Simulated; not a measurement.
Reactions of `N[SiH](F)CF`.

Isolated molecules relaxed with PBE0-D4/def2-TZVP; ΔE leaves out vibrations. CBS: MP2 limit from def2 TZ/QZ plus the TZ coupled-cluster correction, frozen cores. This one scheme is used for every species. Functionals use def2-TZVPP. Triplets are unrestricted, without spin–orbit coupling. For Br outer-core shells are correlated without core-valence functions, which leaves a few kJ/mol of doubt a bond. Scalar relativity is left out up to krypton. One conformer a species, not always the lowest.

| reaction | CCSD(T)/CBS(def2) (eV) |
| --- | --- |
| `N[SiH](F)CF` + `OC[SiH2]Br` → `N[SiH](F)CO` + `FC[SiH2]Br` | 0.01 |
| `N[SiH](F)CF` → `[CH2]` (triplet) + `N[SiH](F)F` | 2.14 |
| `N[SiH](F)CF` → `CF` + `N[Si]F` | ? |
| `N[SiH](F)CF` + `NBCBr` → `N[SiH](Br)CF` + `NBCF` | ? |
| `N[SiH](F)CF` + `ClC1=NCC1` → `FC[SiH](F)Cl` + `NC1=NCC1` | -0.65 |
| `N[SiH](F)CF` + `CNBS` → `FC[SiH](F)S` + `CNBN` | -0.13 |
| `N[SiH](F)CF` + `FCBr` → `FCC(F)Br` + `N[SiH2]F` | 0.06 |
| `N[SiH](F)CF` + HBr → `N[SiH](Br)CF` + H–F | ? |
| `N[SiH](F)CF` + `C[SiH](F)CN` → `NC[SiH](N)F` + `C[SiH](F)CF` | -0.03 |
| `N[SiH](F)CF` + H₂ → `N[SiH2]F` + `CF` | -0.37 |

(1) Fill in the missing values. (Estimate.)

Largest T1 diagnostic: 0.014, for `N[Si]F`.

## Answers

(1) The program gave: `N[SiH](F)CF` → `CF` + `N[Si]F`: +1.23 eV; `N[SiH](F)CF` + `NBCBr` → `N[SiH](Br)CF` + `NBCF`: +0.99 eV; `N[SiH](F)CF` + HBr → `N[SiH](Br)CF` + H–F: +0.45 eV.

Wall times of runs on species here (2 to 13 atoms): PBE0-D4/def2-TZVPP single point (26 runs), 0.05 to 3.9 s each on 2 to 4 threads; CCSD(T)/def2-TZVPP single point (26 runs), 0.1 s to 5.3 min each on 2 to 4 threads, plus one NVIDIA H100 GPU for one of the runs. They ran on various AMD EPYC, Arm Neoverse and Intel Xeon processors (where recorded). Some hosts and some GPUs were shared, and the program was a development build.
